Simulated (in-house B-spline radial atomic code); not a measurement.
Atomic self-consistent-field run: Nb³⁺. Computed with a B-spline radial code for spherical atoms: Dirac-Kohn-Sham relativistic LDA, spherical fractional occupations, Fermi nucleus of rms radius 4.324 fm.

Command:
```bash
python run_scf.py task.json out
```
Settings (nuclear radius in fm, mass in u):
```
Z                41
configuration    [Kr] 4d2
hamiltonian      dirac
method           lda_x_rel,vwn
spin_polarised   False
nucleus          fermi
rms_radius       4.324
atomic_mass      92.90637
speed_of_light   137.035999084
```

Output (hartree, bohr):
```
 radial grid: 69 intervals, B-splines of order 8, outer radius 28.1081 bohr

 iter        energy (Eh)    residual
    1       -3805.272166    4.08e-01
    2       -3807.951535    2.48e-01
    3       -3809.844826    5.20e-02
    4       -3809.916052    1.24e-02
    5       -3809.920101    6.65e-03
    6       -3809.921060    1.40e-03
    7       -3809.921096    1.67e-04
    8       -3809.921097    1.08e-05
    9       -3809.921097    2.53e-07

 total energy                     -3809.92110
 kinetic                            3934.0406
 electron-nucleus                  -9157.9162
 Hartree                            1523.3012
 exchange-correlation               -109.3466

 first-order corrections (not in the total)
   Gaunt                             2.4645
   retardation                      -0.2442
   frequency dependence             -0.0143
   self-energy                       1.6503
   Uehling                          -0.1855
   Wichmann-Kroll                    0.0027
   recoil                            0.0159

 orbital      occ     eigenvalue          <r>       <r^2>       <1/r>     <1/r^3>       r_max    small
 1s1/2      2.000      -688.3255    0.0362182  0.00176918     42.2493           -     0.02358  2.22e-02
 2s1/2      2.000       -97.3872     0.158195   0.0295567     9.59687           -      0.1337  4.53e-03
 2p1/2      2.000       -89.6159     0.134864   0.0223247     9.58168           -       0.104  4.54e-03
 2p3/2      4.000       -86.1246     0.139328   0.0236981     9.14773     2198.46      0.1078  4.40e-03
 3s1/2      2.000       -17.1943     0.444508    0.226636     3.26585           -      0.3968  1.19e-03
 3p1/2      2.000       -14.2492     0.439517    0.225281     3.16752           -      0.3838  1.14e-03
 3p3/2      4.000       -13.6824     0.450064    0.235994     3.06241     361.355       0.393  1.10e-03
 3d3/2      4.000        -8.4400     0.431184    0.224374     2.87071     52.1621      0.3323  9.93e-04
 3d5/2      6.000        -8.3340     0.434702    0.227902     2.84352     49.8458       0.335  9.81e-04
 4s1/2      2.000        -3.2649       1.1468     1.48966     1.19172           -       1.028  2.69e-04
 4p1/2      2.000        -2.4332      1.25333      1.7955     1.07632           -       1.097  2.27e-04
 4p3/2      4.000        -2.3516       1.2818     1.87751     1.04717     52.1887       1.122  2.18e-04
 4d3/2      0.800        -1.1374      1.70542     3.40766    0.770216     4.37688       1.394  1.26e-04
 4d5/2      1.200        -1.1287      1.71718     3.45386    0.764224      4.1746       1.405  1.25e-04
```


For the Dirac Hamiltonian the kinetic term is c α·p + (β - 1)c².

Run time: the run behind this took 0.89 s of wall time on one thread (processor not recorded).
